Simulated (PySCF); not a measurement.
Problem. Give a PBE0-D3(BJ)/def2-SVP geometry of InChI=1S/C8H10O2S/c1-11(9,10)8-5-6-2-3-7(8)4-6/h2-3,5-7H,4H2,1H3/t6-,7+/m1/s1.

Solution. 
Z-matrix in Å and degrees, rows numbered from 1:
```
C 
S   1  1.7855
O   2  1.4617  1  107.26
O   2  1.4601  1  107.40  3  -131.83
C   2  1.7526  1  103.88  3   113.78
C   5  1.3369  2  125.76  1   105.23
C   6  1.5311  5  105.87  2  -179.50
C   7  1.5360  6  106.95  5    65.74
C   8  1.3367  7  107.24  6   -66.37
C   5  1.5293  2  125.79  1   -73.91
C  10  1.5495  5   97.40  2  -144.39
H   1  1.0992  2  105.12  3    62.68
H   1  1.0965  2  109.04  3  -178.39
H   1  1.0975  2  109.50  3   -55.71
H   6  1.0904  5  126.92  2    -1.22
H   7  1.0970  6  115.80  5  -163.11
H   8  1.0903  7  124.56  6   110.69
H   9  1.0907  8  128.00  7   177.40
H  10  1.0963  5  115.05  2   -18.37
H  11  1.0998  7  113.04  6   171.56
H  11  1.1000  7  113.37  6   -61.30
```

The 8 C–C bonds span 1.337 Å (C8=C9, drawn double) to 1.551 Å (C7–C11, drawn single), a spread of 0.214 Å. S2 (sulfonyl sulfur) is distorted tetrahedral (angles from 103.9° to 121.3°). The 5-membered ring C7–C8–C9–C10–C11 has internal angles of 92.5° to 107.2°; it is puckered, 0.27 Å rms from its mean plane, widest ring torsion 54°. The 5-membered ring C5–C6–C7–C11–C10 has internal angles of 92.5° to 108.5°; it is puckered, 0.27 Å rms from its mean plane, widest ring torsion 55°.

Method used: PySCF, PBE0-D3(BJ)/def2-SVP geometry optimisation, gas phase.

Point group: C1 (no symmetry element, even within 0.4 Å). Whether it is a minimum is left open (no frequencies). One conformer, not necessarily the lowest (C1–S2–C5–C6 105°).

Run time: the PBE0-D3(BJ)/def2-SVP geometry optimisation behind this (21 atoms in its input) took 3.2 min (wall time) on one thread of Arm Neoverse V1, with a peak memory of 1 GiB. The host was shared with other jobs.
